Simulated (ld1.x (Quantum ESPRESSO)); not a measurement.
## Plane-wave convergence, TM potential for Ac (Z = 89)

| Quantity | Value |
| --- | --- |
| Element | actinium (Ac) |
| Generator | ld1.x (Quantum ESPRESSO) 7.5 |
| Type | norm-conserving Troullier–Martins (Kleinman–Bylander form) |
| Functional | revPBE |
| Relativity | fully relativistic |
| Frozen core | [Rn] |
| Valence charge | 3 |
| Reference configuration | 5f0 6d1 7s1 7p0 (charge +1) |
| Partial waves | 7p (bound, empty): rc 3.35 bohr; 6d (bound): rc 3.90 bohr; 5f (bound, empty): rc 1.85 bohr; 7s (bound): rc 3.45 bohr |
| Local potential | the s channel |
| Core correction | Bessel-smoothed model core, default radius (core density twice the valence density) |

Open shells are filled in proportion to 2j + 1 (rel_dist='average').

The pseudo-atom Hamiltonian at the reference potential is diagonalised in spherical Bessel functions j_l(qr) that vanish at 20 bohr, with q² up to the cutoff. All-electron valence levels (Ry): 7p1/2 -0.4161, 7p3/2 -0.3599, 6d3/2 -0.5618, 6d5/2 -0.5278, 5f5/2 -0.4188, 5f7/2 -0.3860, 7s -0.6299.

Task: How do the lowest levels (Ry) of each channel move with the cutoff, and are there ghosts?

Result:

| cutoff (Ry) | p1/2 #1 | p1/2 #2 | p3/2 #1 | p3/2 #2 | d3/2 #1 | d5/2 #1 | f5/2 #1 | f5/2 #2 | f7/2 #1 | s #1 | Σ f·Δε (mRy) |
| --- | --- | --- | --- | --- | --- | --- | --- | --- | --- | --- | --- |
| 8 | -17.1972 | -0.4092 | -1.0543 | -0.2495 | -0.5603 | -0.5271 | -0.0962 | 0.0070 | -0.0962 | -0.6296 | 1.3 |
| 10 | -19.2461 | -0.4148 | -1.4835 | -0.2904 | -0.5617 | -0.5277 | -0.0963 | 0.0069 | -0.0963 | -0.6296 | 0.4 |
| 12 | -19.7062 | -0.4158 | -1.8758 | -0.3166 | -0.5618 | -0.5278 | -0.0964 | 0.0066 | -0.0965 | -0.6297 | 0.2 |
| 15 | -19.7578 | -0.4158 | -2.3657 | -0.3387 | -0.5618 | -0.5278 | -0.0969 | 0.0058 | -0.0970 | -0.6299 | 0.1 |
| 400 | -19.9906 | -0.4161 | -3.0673 | -0.3599 | -0.5618 | -0.5278 | -0.4188 | -0.0875 | -0.3860 | -0.6299 | 0.0 |

Result: ghost states, extra bound levels that the all-electron valence spectrum of the same l lacks: p1/2 at -272.0 eV, p3/2 at -41.7 eV (a true bound ghost makes a file unfit for plane-wave use); 10 mRy is reached at 8 Ry and 1 mRy at 10 Ry.

The cutoffs count occupied waves only; the empty 5f level needs 70 Ry at the loose tolerance. Its largest configuration-test error is -397 meV.

The run behind this took 2.5 s of wall time on one thread (processor not recorded).
